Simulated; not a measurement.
Reactions of CH$_{8}$InNSi, SMILES `C[SiH](N)[InH2]`.

Computed with an electronic-structure code on PBE0-D4/def2-TZVP structures; ΔE is electronic, products minus reactants. CCSD(T)/CBS is the MP2 limit (def2-TZVPP, def2-QZVPP) plus CCSD(T) − MP2 in def2-TZVPP, frozen cores. This one scheme is used for every species. DFT in def2-TZVPP. No spin–orbit coupling; open shells (•) take unrestricted orbitals. def2 core potentials past Kr. For In outer-core shells are correlated without core-valence functions, which leaves a few kJ/mol of doubt a bond. Each species was taken in one conformer, which may not be the lowest.

```
                                                                          reaction  CCSD(T)/CBS(def2) (eV)
                                      `C[SiH](N)[InH2]` → `[NH2][InH2]` + `C[SiH]`                    2.85
                        `C[SiH](N)[InH2]` + `N=C=O` → `O=C=[N][InH2]` + `C[SiH2]N`                   -0.69
                                 `C[SiH](N)[InH2]` + H₂S → `C[SiH](N)S` + `[InH3]`                       ?
`C[SiH](N)[InH2]` + `CN[SiH]([SiH3])Cl` → `CN(C)[SiH]([SiH3])Cl` + `N[SiH2][InH2]`                    0.72
                           `C[SiH](N)[InH2]` → `[CH2]` (triplet) + `N[SiH2][InH2]`                       ?
                     `C[SiH](N)[InH2]` + `O[SiH3]` → `C[SiH](N)O[SiH3]` + `[InH3]`                   -1.16
                                `C[SiH](N)[InH2]` + H–F → `[F][InH2]` + `C[SiH2]N`                       ?
                                        `C[SiH](N)[InH2]` → `[InH2]`• + `C[SiH]N`•                    2.82
                 `C[SiH](N)[InH2]` + `CB(Cl)CN` → `C[SiH](N)CN` + `C[B](Cl)[InH2]`                    0.42
                                           `C[SiH](N)[InH2]` → `[InH3]` + `C[Si]N`                    1.86
```

Fill in the missing values. (Estimate.)

The program gave: `C[SiH](N)[InH2]` + H₂S → `C[SiH](N)S` + `[InH3]`: -0.50 eV; `C[SiH](N)[InH2]` → `[CH2]` (triplet) + `N[SiH2][InH2]`: +4.96 eV; `C[SiH](N)[InH2]` + H–F → `[F][InH2]` + `C[SiH2]N`: -0.60 eV.

Largest T1 diagnostic: 0.018, for `[InH2]`•.

Wall-clock times of runs on species here (2 to 16 atoms): PBE0-D4/def2-TZVPP single point (23 runs), 0.15 to 10 s each on 2 to 8 threads, plus one NVIDIA H100 GPU for one of the runs; PBE0-D4/def2-TZVP vibrational analysis (19 runs), 1.2 s to 9.1 min each on 2 to 8 threads, plus one NVIDIA H100 GPU for one of the runs. They ran on various AMD EPYC, Arm Neoverse and Intel Xeon processors (where recorded). Some hosts and some GPUs were shared, and the program was a development build.
